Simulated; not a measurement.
The geometry has C3v symmetry (within 0.05 Å) and had no frequency check at the DFT level, so a distortion to lower symmetry isn't ruled out.

adamantane-like cage (HSi)3(tert-butylSi)O6 (charge 0, multiplicity 1)

Calculation: CAM-B3LYP-D3(BJ)/def2-SVP // B3LYP-D3(BJ)/def2-SVP.

HOMO: -9.75 eV
dipole moment: 1.13 D
LUMO: 2.20 eV
HOMO–LUMO gap: 11.95 eV
total energy: -48124.56 eV
cost: around 50 core-seconds (rough)

```xyz
26

Si    -0.1101    -0.1103    -0.1104
Si    -0.1280    -2.0173    -2.2576
Si    -2.2594    -0.1290    -2.0152
Si    -2.0155    -2.2590    -0.1256
O      0.7481    -1.0168    -1.2431
O     -1.2435     0.7476    -1.0165
O     -1.0156    -1.2427     0.7492
O     -3.0123    -1.2497    -1.0203
O     -1.0219    -3.0130    -1.2467
O     -1.2497    -1.0240    -3.0113
H      0.7079    -2.7604    -3.2033
H     -3.2056     0.7066    -2.7580
H     -2.7577    -3.2044     0.7115
C      0.9612     0.9617     0.9601
C      1.7253     1.9463     0.0547
C      1.9463     0.0572     1.7247
C      0.0561     1.7262     1.9447
H      2.3722     2.5969     0.6681
H      2.3664     1.4173    -0.6679
H      1.0366     2.5924    -0.5121
H      2.5924    -0.5099     1.0363
H      1.4176    -0.6651     2.3664
H      2.5968     0.6713     2.3710
H     -0.5106     1.0376     2.5911
H     -0.6666     2.3671     1.4155
H      0.6696     2.3733     2.5950
```
